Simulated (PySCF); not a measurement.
Identify the unknown among the candidates.

All candidates are C6H15NSi2.

| technique | computed result |
| --- | --- |
| Rotational structure | rotational constants A, B, C: 1.740, 0.777, 0.642 GHz [GFN2-xTB] |
| 13C NMR | chemical shifts (computed TMS as zero) by class: 152.0 (1 C), 143.3 (1 C), 127.5 (1 C), 125.0 (1 C), 25.7 (1 C), 22.9 (1 C) ppm [GIAO PBE0/pcSseg-1] |
| Dipole | 0.53 D [PBE0/pcSseg-1] |
| NMR, other nuclei | isotropic shieldings of nuclei other than C and H, by class: 228 (1 N), 397 (2 Si) ppm [GIAO PBE0/pcSseg-1] |
| 1H NMR | chemical shifts (computed TMS as zero) by class: 6.17 (1 H), 5.70 (1 H), 5.19 (1 H), 4.60 (6 H), 1.96 (3 H), 1.78 (3 H) ppm [GIAO PBE0/pcSseg-1] |

The electronic properties come from PySCF, for the isolated species, density fitting. Levels stand in brackets. One conformer (not necessarily the lowest) at the GFN2-xTB geometry, without solvent, vibrations or thermal averaging. GFN2-xTB frequencies show an imaginary mode (67i cm⁻¹), so this geometry is no minimum at that level. NMR classes are plain means over equivalent atoms (diastereotopic ones count apart unless rotation or inversion swaps them), as if these changed places fast.

Problem. Which candidate is it?
A. `C[Si@H]1C[Si@H](NC2CC2)C1`
B. `CC(C)=C[Si@@H]1CC[SiH2]N1`
C. `C=C(C)/C(C)=C\N([SiH3])[SiH3]`
D. `C1CC(N2[SiH2]CC[SiH2]2)C1`

Solution. C. It is `C=C(C)/C(C)=C\N([SiH3])[SiH3]`. Numbering: `[CH2:1]=[C:2]([CH3:3])/[C:4]([CH3:5])=[CH:6]\[N:7]([SiH3:8])[SiH3:9]`. Its formula, C6H15NSi2, gives 2 degrees of unsaturation: 0 rings and 2 π bonds in the structure found. 6 carbons fall into 6 classes; from least to most shielded: fully substituted alkene carbon [C2] (152.0 ppm), vinylic carbon bearing nitrogen [C6] (143.3 ppm), fully substituted alkene carbon [C4] (127.5 ppm), terminal =CH2 carbon [C1] (125.0 ppm), allylic carbon [C3] (25.7 ppm), allylic carbon [C5] (22.9 ppm). Hydrogen classes from least to most shielded: 1 H on a vinylic carbon bearing nitrogen, C6 (6.17 ppm), 1 H on a terminal =CH2 carbon, C1 (5.70 ppm), 1 H on a terminal =CH2 carbon, C1 (5.19 ppm), 6 H on 2 SiH3 silicons, Si8/Si9 (4.60 ppm, a mean of values up to 0.9 ppm apart in this geometry), 3 H on an allylic carbon, C3 (1.96 ppm), 3 H on an allylic carbon, C5 (1.78 ppm). The other shieldings belong to: 228 ppm, nitrogen bridging silicon atoms [N7]; 397 ppm, SiH3 silicon [Si8/Si9]. The optimised geometry has point group C1 and is an asymmetric top.

The others, at the same levels:
- `C1CC(N2[SiH2]CC[SiH2]2)C1` fails: it has 4 carbon classes against 6; its computed 13C shifts are 50.5 (1 C), 31.3 (2 C), 13.9 (1 C), 7.7 (2 C) ppm, 1H shifts are 4.83 (4 H), 4.00 (1 H), 2.22 (2 H), 2.16 (2 H), 1.84 (1 H), 1.82 (1 H), 1.13 (4 H) ppm and rotational constant A is 2.256 GHz (against 1.740 GHz).
- `C[Si@H]1C[Si@H](NC2CC2)C1` fails: it has 4 carbon classes against 6; its computed 13C shifts are 30.1 (1 C), 9.5 (2 C), 7.5 (2 C), -0.5 (1 C) ppm, 1H shifts are 5.46 (1 H), 4.92 (1 H), 2.12 (1 H), 0.58 (2 H), 0.53 (2 H), 0.48 (2 H), 0.24 (3 H), 0.05 (2 H), -0.37 (1 H) ppm and rotational constant A is 3.561 GHz (against 1.740 GHz).
- `CC(C)=C[Si@@H]1CC[SiH2]N1` fails: its computed 13C shifts are 166.9 (1 C), 125.0 (1 C), 32.4 (1 C), 25.3 (1 C), 11.6 (1 C), 8.4 (1 C) ppm, 1H shifts are 5.57 (1 H), 5.17 (1 H), 5.05 (1 H), 4.97 (1 H), 2.02 (3 H), 1.95 (3 H), 1.24 (1 H), 1.23 (1 H), 1.06 (1 H), 0.92 (1 H), -0.37 (1 H) ppm and rotational constant A is 2.267 GHz (against 1.740 GHz).

Each candidate is one conformer, not necessarily the lowest. Dipoles, sizes and rotational constants follow the conformer. The torsions of the flexible species, by atom-mapped SMILES:
- `[CH2:1]=[C:2]([CH3:3])/[C:4]([CH3:5])=[CH:6]\[N:7]([SiH3:8])[SiH3:9]`: C1–C2–C4–C5 130°, C4–C6–N7–Si8 143°
- `[CH3:1][Si@H:2]1[CH2:3][Si@H:4]([NH:5][CH:6]2[CH2:7][CH2:8]2)[CH2:9]1`: C3–Si4–N5–C6 76°, Si4–N5–C6–C7 176°

The conformers of `C1CC(N2[SiH2]CC[SiH2]2)C1` and `CC(C)=C[Si@@H]1CC[SiH2]N1` aren't listed.

Run times: 4 timed runs behind this (PBE0/pcSseg-1 NMR shielding; inputs of 24 atoms) took 61 s to 1.9 min of wall time each, on one thread of various Arm Neoverse processors. The hosts were shared, so the times are rough.
